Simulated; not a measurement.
System: Ni, charge 0, singlet.

Wanted: triplet-singlet gap (Ni (triplet) against Ni (singlet), E(triplet) - E(singlet)), in eV. Radicals and triplets start from unrestricted determinants; spin-orbit coupling is neglected. The -DK rows use spin-free X2C, correlate 3s3p of the metal (1s2s2p frozen) and give its partners the cc-pVXZ-DK valence sets. CBS(X,Y): correlation extrapolated as X^-3, Hartree-Fock from the larger set. A bracket is a step between two methods taken in the basis named. The functionals are non-relativistic, so their differences from the -DK rows include scalar relativity. Double hybrids freeze cores in their MP2 part. The restricted determinant of Ni ([Ni], singlet) is unstable towards broken spin symmetry in at least one set run. Open-shell metal atoms are single determinants of the lowest configuration found, not pure terms. The singlet here is a closed-shell determinant (3d10 in the coupled-cluster rows), not the atom's lowest singlet, which is open-shell 3d9 4s1, so the gap is not that to the lowest singlet term.

CCSD(T)/CBS(cc-pwCVTZ-DK,cc-pwCVQZ-DK) + [CCSDT(Q) - CCSD(T)]/cc-pwCVTZ-DK gives -1.78 eV.

### Question
How far off this value is PBE/def2-TZVPD, in which direction, and by how much do these levels differ from it: r2SCAN/def2-TZVPD, B3LYP/def2-TZVPD, PBE0/def2-TZVPD, B2PLYP/def2-TZVPD, CCSD(T)/CBS(cc-pwCVTZ-DK,cc-pwCVQZ-DK)?

### Answer
PBE gives -0.90 eV, 0.88 eV above it. Differences of the others: r2SCAN/def2-TZVPD 0.37; B3LYP/def2-TZVPD 0.40; PBE0/def2-TZVPD 0.18; B2PLYP/def2-TZVPD 0.95; CCSD(T)/CBS(cc-pwCVTZ-DK,cc-pwCVQZ-DK) 0.06 eV.
